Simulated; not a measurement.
Which is lower?

The two ends of one reaction step of C2H4ClI, singlet (PBE0-D4/def2-TZVP).

A:

```
8
angstrom
I -2.3498 -0.4969 0.1676
C -0.3331 -0.2161 -0.5406
Cl 0.3478 -1.7374 -1.1316
H -0.4482 0.4315 -1.4050
C 0.5313 0.3895 0.5305
H 0.1149 1.3463 0.8501
H 1.5367 0.5536 0.1340
H 0.6005 -0.2706 1.3952
```

B:

```json
{"atom": "I1", "x (Å)": "-2.3850", "y (Å)": "-1.1114", "z (Å)": "1.8879"}
{"atom": "C2", "x (Å)": "0.3317", "y (Å)": "0.1284", "z (Å)": "-1.0009"}
{"atom": "Cl3", "x (Å)": "0.5119", "y (Å)": "-1.4901", "z (Å)": "-1.5426"}
{"atom": "H4", "x (Å)": "-0.2610", "y (Å)": "0.7381", "z (Å)": "-1.6714"}
{"atom": "C5", "x (Å)": "0.8557", "y (Å)": "0.5831", "z (Å)": "0.1256"}
{"atom": "H6", "x (Å)": "0.7012", "y (Å)": "1.6182", "z (Å)": "0.4049"}
{"atom": "H7", "x (Å)": "1.4516", "y (Å)": "-0.0436", "z (Å)": "0.7773"}
{"atom": "H8", "x (Å)": "-1.2061", "y (Å)": "-0.4227", "z (Å)": "1.0191"}
```

Computed with an electronic-structure code (basis: def2-TZVPP); correlated methods freeze the cores. Filled d shells of the heavier atoms are correlated. Core potentials replace the inner electrons of the atoms past krypton. The def2 sets are not built for correlating such inner shells, so the correlated values are less sure here. B3LYP uses VWN-RPA correlation.

**Question.** Which structure is lower at CCSD(T), and by how much? (To be estimated.)

**Answer.** By the calculation: A, by 19.61 kcal/mol (electronic energy, against the other). By their contacts, A is C₂H₄ClI (CC(Cl)I) and B is a complex of C₂H₃Cl (C=CCl) + HI.

All methods give the same order:

| method | E(B) − E(A) (kcal/mol) |
| --- | --- |
| SPW92 | 24.68 |
| PBE-D4 | 20.32 |
| BLYP-D4 | 16.35 |
| r2SCAN-D4 | 20.59 |
| B97M-V | 19.00 |
| PBE0-D4 | 22.09 |
| B3LYP-D4 | 18.04 |
| r2SCAN0-D4 | 21.94 |
| BHLYP-D4 | 20.01 |
| CAM-B3LYP-D4 | 18.74 |
| wB97X-V | 21.78 |
| wB97M-V | 20.16 |
| B2PLYP | 18.66 |
| PBE-QIDH | 23.62 |
| RPA on PBE | 19.62 |
| HF | 15.25 |
| MP2 | 22.90 |
| CCSD | 19.22 |
| CCSD(T) | 19.61 |

No T1 diagnostic of these runs exceeds 0.009.

For scale, one of the runs: CCSD(T)/def2-TZVPP, 210 basis functions, launched by `dft run in.yaml --threads 4 --pin off --events-out ev --progress --plain --max-ram 9574MiB`. Time: 74 s of wall clock on 4 CPU threads of a Oxide Virtual Turin-like; the host was shared. Peak host memory: 3.3 GiB.
